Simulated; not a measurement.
A small benchmark: atomisation enthalpy at 298 K

8 molecules holding Si, Ge, B, Al, Ga, P or As; the atomisation enthalpy at 298 K in kJ/mol, computed less measured. Shapes, held fixed at every level: PBE0-D4/def2-TZVP. Thermal terms are harmonic and unscaled (PBE0-D4/def2-TZVP); the spin-orbit lowering of the free atoms is taken from their spectra. Programs: an electronic-structure code. Measured values: CRC Handbook of Chemistry and Physics, NIST-JANAF tables.

Levels: A = r2SCAN-D4/def2-TZVPP; B = B2PLYP/def2-TZVPP; C = MP2/def2-TZVPP.

```tsv
molecule	from tabulated heats	A	B	C
AsF3 (arsenic trifluoride)	1326	+25	+4	+41
BBr2Cl (SMILES ClB(Br)Br)	1187	+38	-22	+45
BBr2F (dibromofluoroborane)	1388	+27	-23	+44
BI3 (boron triiodide)	819	+64	+17	+100
GeH4 (SMILES [GeH4])	1153	+18	+5	-25
SiHI3 (triiodosilane)	1063	+13	-38	+23
Si(CH3)F3 (methyltrifluorosilane)	3292	+36	-2	+62
SiH3(SiH3) (disilane)	2128	+12	-14	-75
```

Which level does best on this set, which worst, and which err to one side?


```
               level                 kind  mean error  mean absolute error  worst case
r2SCAN-D4/def2-TZVPP             meta-GGA       +29.1                 29.1         BI3
   B2PLYP/def2-TZVPP        double hybrid        -9.1                 15.6       SiHI3
      MP2/def2-TZVPP  perturbation theory       +26.9                 51.9         BI3
```

On this set B2PLYP/def2-TZVPP has the smallest mean absolute error and MP2/def2-TZVPP the largest. r2SCAN-D4/def2-TZVPP is too high in 8 of 8; MP2/def2-TZVPP is too high in 6 of 8. The molecules' own spin-orbit binding is left out, so errors for heavy halides read too negative. The tabulated values of AsF3, BBr2Cl, BBr2F, BI3, SiHI3, Si(CH3)F3, SiH3(SiH3) are in doubt (older tables, estimates, or at odds with other calculations) and kept here. Correlated wave functions converge slowly with the basis. For atoms past krypton def2 sets carry core potentials with scalar relativity. Relativity is left out for As, Br, Ge. Outer-core shells of As, Br, Ge, I are correlated in most correlated rows, in sets that cover them unevenly. The set is small.

Timing: 32 timed runs behind this (inputs of 4 to 8 atoms) needed 1.2 to 71 s of wall time each (median 3.5 s), on 2 to 4 threads of various Arm Neoverse and Intel Xeon processors (where recorded). Of these: r2SCAN-D4/def2-TZVPP single point (8 runs), 1.2 to 2.9 s each; PBE0-D4/def2-TZVP vibrational analysis (8 runs), 14 to 71 s each. The times give a sense of scale, and aren't a controlled comparison. Some hosts were shared, and the program was a development build.
